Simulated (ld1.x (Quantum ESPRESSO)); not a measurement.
## Fm (Z = 100): TM pseudisation with LDA (PZ), scalar-relativistic reference atom.

```
Element                 : fermium (Fm)
Generator               : ld1.x (Quantum ESPRESSO) 7.5
Type                    : norm-conserving Troullier–Martins (Kleinman–Bylander form)
Functional              : LDA (PZ)
Relativity              : scalar-relativistic
Frozen core             : [Xe] 4f14 5d10
Valence charge          : 22
Reference configuration : 5f12 6s2 6p6 6d0 7s1.5 7p0 (charge +0.5)
Partial waves           : 6p (bound): rc 1.45 bohr; 6d (bound, empty): rc 4.05 bohr; 5f (bound): rc 1.05 bohr; 6s (bound): rc 1.50 bohr
Local potential         : the s channel
Core correction         : a·sin(br)/r model core inside 0.75 bohr
```

Occupied shells without a wave of their own: 7s. They enter only through the test configuration that unscreens the potential, and ld1.x also counts them in the model core charge.

Poles of the logarithmic derivatives, all-electron (AE) and pseudo (PS). s: poles at -0.1, 2.8 (AE) and -0.2, 2.7 (PS) Ry. p: poles at 0.7, 4.0 (AE) and 0.7, 3.9 (PS) Ry. d: poles at -0.1, 2.1 (AE) and -0.0, 2.2 (PS) Ry. f: poles at -0.6, 1.5, 4.2 (AE) and -0.6, 1.5, 4.3 (PS) Ry. Test radius 4.38 bohr.

* Cutoffs needed: 200 Ry and 300 Ry (the cutoffs (Ry, on a coarse ladder) from which the occupation-weighted sum of valence levels, in a spherical-Bessel basis at the reference potential, stays within 10 and 1 mRy of its value at 400 Ry)
* Ghost test: no extra level below or beside the all-electron valence levels (p, d, f, s tested) (spherical-Bessel basis up to 400 Ry, 20 bohr box)
* Largest excitation error: -704 meV (all-electron minus pseudo) for 5f12 6s2 6p6 6d0 7s0 7p0, out of 7 test configurations

ld1.x takes every shell without a wave as core, so the model core holds the 7s electrons as well and exchange and correlation see them twice. This cancels in the reference configuration, but the file is broken for other ones, and its errors say nothing about a proper core correction.

Timing: the calculation behind this needed 4.7 s of wall time on one thread (processor not recorded).
